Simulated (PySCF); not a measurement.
## Assignment exercise: C7H10O

Geometry:
```json
{"atom": "O1", "x (Å)": "1.801", "y (Å)": "1.403", "z (Å)": "1.555"}
{"atom": "C2", "x (Å)": "1.693", "y (Å)": "0.349", "z (Å)": "0.995"}
{"atom": "C3", "x (Å)": "1.097", "y (Å)": "0.137", "z (Å)": "-0.373"}
{"atom": "C4", "x (Å)": "0.038", "y (Å)": "1.201", "z (Å)": "-0.705"}
{"atom": "C5", "x (Å)": "-1.285", "y (Å)": "0.536", "z (Å)": "-0.390"}
{"atom": "C6", "x (Å)": "-1.396", "y (Å)": "-0.138", "z (Å)": "0.944"}
{"atom": "C7", "x (Å)": "-1.063", "y (Å)": "-0.942", "z (Å)": "-0.276"}
{"atom": "C8", "x (Å)": "0.404", "y (Å)": "-1.228", "z (Å)": "-0.515"}
{"atom": "H9", "x (Å)": "2.082", "y (Å)": "-0.582", "z (Å)": "1.459"}
{"atom": "H10", "x (Å)": "1.951", "y (Å)": "0.207", "z (Å)": "-1.056"}
{"atom": "H11", "x (Å)": "0.075", "y (Å)": "1.473", "z (Å)": "-1.761"}
{"atom": "H12", "x (Å)": "0.206", "y (Å)": "2.100", "z (Å)": "-0.109"}
{"atom": "H13", "x (Å)": "-2.171", "y (Å)": "0.952", "z (Å)": "-0.847"}
{"atom": "H14", "x (Å)": "-2.382", "y (Å)": "-0.252", "z (Å)": "1.370"}
{"atom": "H15", "x (Å)": "-0.626", "y (Å)": "0.035", "z (Å)": "1.681"}
{"atom": "H16", "x (Å)": "-1.777", "y (Å)": "-1.662", "z (Å)": "-0.649"}
{"atom": "H17", "x (Å)": "0.805", "y (Å)": "-1.958", "z (Å)": "0.191"}
{"atom": "H18", "x (Å)": "0.540", "y (Å)": "-1.623", "z (Å)": "-1.523"}
```

[PySCF 2.14: σ from GIAO-PBE0/pcSseg-1; GFN2-xTB structure; a single conformation; fast rotation and ring inversion assumed for equivalent nuclei; non-relativistic Hamiltonian; in vacuum]

References, each an isolated molecule treated in the same way: 13C (σref 186.93), 1H (σref 31.72) against TMS.

Q: Assign these signals to the numbered atoms. 13C{1H} NMR (computed): δ 213.1, 52.6, 32.4, 19.0, 8.1.

A: 
213.1 → C2, aldehyde carbonyl carbon: low-lying n→π* states of the double bond to the heteroatom give a large paramagnetic term (-274 ppm)
52.6 → C3, sp3 CH α to a carbonyl: α to the electron-withdrawing carbonyl group
32.4 → C4/C8, sp3 CH2 in a ring: aliphatic region, no heteroatom directly attached
19.0 → C5/C7, three-membered-ring carbon: carbons of three-membered rings are unusually shielded
8.1 → C6, three-membered-ring carbon

Q: Assign these signals to the numbered atoms. 1H NMR (500 MHz, computed): δ 9.85 (d, 1H), 2.56 (m, 2H), 2.36 (m, 1H), 2.06 (m, 2H), 1.17 (m, 2H), 0.33 (m, 1H), -0.59 (m, 1H).

A: 
9.85 → H9, hydrogen on an aldehyde carbonyl carbon: deshielded by the polar, anisotropic C=O bond
2.56 → H12/H17, hydrogen on an sp3 CH2 in a ring
2.36 → H10, hydrogen on an sp3 CH α to a carbonyl: α to C=O
2.06 → H11/H18, hydrogen on an sp3 CH2 in a ring
1.17 → H13/H16, hydrogen on a three-membered-ring carbon: cyclopropane-type protons are shielded by the ring
0.33 → H14, hydrogen on a three-membered-ring carbon
-0.59 → H15, hydrogen on a three-membered-ring carbon

Shifts are as computed. Against solution values, carbons near 30 ppm lie about +3 ppm off and those near 130 ppm about +5 ppm. Of 1313 compounds with measured shifts, 239 miss one by over three times the rms of a fit or turn the order of signals round; such compounds aren't used in these exercises. No couplings were computed; multiplicities are counted from neighbouring protons, with m where these are inequivalent, close in shift, in a saturated or five-membered ring or joined by F or P, and br s for small geminal =CH2 splittings.

Run time: the PBE0/pcSseg-1 NMR shielding run behind this (18 atoms in its input) took 54 s of wall time on one thread of Arm Neoverse N1, with a peak memory of 0.84 GiB. The host was shared with other jobs, which can slow a run.
